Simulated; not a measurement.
Computed with an electronic-structure code on PBE0-D4/def2-TZVP structures; ΔE is electronic, products minus reactants. CBS: MP2 limit from def2 TZ/QZ plus the TZ coupled-cluster correction, frozen cores. This one scheme is used for every species. DFT in def2-TZVPP. def2 core potentials past Kr. For Br, Sn outer-core shells are correlated without core-valence functions, which leaves a few kJ/mol of doubt a bond. Scalar relativity is left out up to krypton. One conformer a species, not always the lowest.

Consider the ligand exchange at the Sn–Cl bond: `C[O][SnH]([OH])[Cl]` + HBr → `C[O][SnH]([OH])[Br]` + HCl.

```csv
species,PBE energy (Eh)
`C[O][SnH]([OH])[Cl]`,-865.81623
HBr,-2574.36854
`C[O][SnH]([OH])[Br]`,-2979.56230
HCl,-460.62738
```

Work out ΔE.

ΔE = (-2979.56230) + (-460.62738) − (-865.81623) − (-2574.36854) = -0.00491 Eh = -0.13 eV. CCSD(T)/CBS gives -0.16 eV.

Largest T1 diagnostic among the species: 0.013.

Wall-clock times of runs on species here: PBE0-D4/def2-TZVP relaxation (4 runs), 0.65 to 50 s each. They ran on 2 threads of AMD EPYC 7R13 (where recorded), plus one NVIDIA H100 GPU for 2 of the runs. Some shared hosts and GPUs; development build.
